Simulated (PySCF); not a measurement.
Intended: HO, charge -1, singlet, at a GFN2-xTB geometry (a state made from the parent by changing its charge) (in this run its highest filled SCF level lies above zero, so its values depend strongly on the basis, on diffuse functions most of all), SCAN/def2-SV(P) in PySCF.

The PySCF input:
```python
from pyscf import gto, scf, dft

mol = gto.Mole()
mol.atom = '''
O    -0.00000000   -0.00000000   -0.20551556
H     0.00000000    0.00000000    1.64412441
'''
mol.basis = 'def2-sv(p)'
mol.charge = -1
mol.spin = 0
mol.verbose = 3
mol.build()

mf = dft.RKS(mol)
mf.xc = 'scan'
mf.kernel()
```

What the program printed (banner, timings and long lists left out):

```
converged SCF energy = -75.5152363803578
```

**Question.** Diagnose this run.

**Answer.** Coordinates in bohr were typed where the program reads ångström. The run ends without an error, but with the wrong result: -75.51524 Eh against -75.62059 Eh for the correct input (66.1 kcal/mol). Signs: nuclear repulsion 2.29 Eh in place of 4.33 Eh. Mend: convert the coordinates to ångström or declare the unit.
```diff
 mol.atom = '''
-O    -0.00000000   -0.00000000   -0.20551556
-H     0.00000000    0.00000000    1.64412441
+    O    -0.000000   -0.000000   -0.108754
+    H     0.000000    0.000000    0.870033
 '''
```
